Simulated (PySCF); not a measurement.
**A fit for the 15N shielding**

GIAO PBE0/pcSseg-1 on GFN2-xTB geometries (PySCF 2.14, gas phase, non-relativistic):

```tsv
SMILES	Hirshfeld charge (e) of N	σ(N) (ppm)
C=CN1[SiH2][SiH2]C[C@H]1C	-0.142	163.9
CCN([SiH2][SiH3])C(C)C	-0.170	228.0
C=C1[SiH2][SiH2]N1C(C)C	-0.139	136.7
C=CN([SiH2]S[SiH3])C(C)C	-0.143	179.7
C=CN1[C@@H](C)C[Si@@H]1[SiH3]	-0.150	176.8
C=CN(CC)[SiH2][SiH3]	-0.143	188.9
C=CN([SiH2]O[SiH3])C(C)C	-0.147	171.4
C=CN(C(C)C)[Si@H]([SiH3])Cl	-0.146	171.8
```

(1) Fit σ(N) as a line in the Hirshfeld charge of N. How well does it hold?

(2) A further member, `C=CN([SiH2]C)C(C)C`, has x = -0.144. What does the line predict, and what does the calculation give?

Answers

(1) σ = -160.6 − 2289.5 x, with x in e; correlation -0.87, rms deviation 12.0 ppm, largest 22.1 ppm at `C=CN(CC)[SiH2][SiH3]`. A charge says how many electrons sit at the atom, not how easily they circulate, so such a line holds only within like compounds.

(2) The line gives 169.1 ppm; the calculation 177.9 ppm, a difference of 8.8 ppm, within the usual scatter of the fit.

Run times: 9 timed runs behind this (PBE0/pcSseg-1 NMR shielding; inputs of 20 to 25 atoms) took 53 s to 2.1 min of wall time each (median 93 s), on one thread of Arm Neoverse N1. The hosts were shared with other jobs.
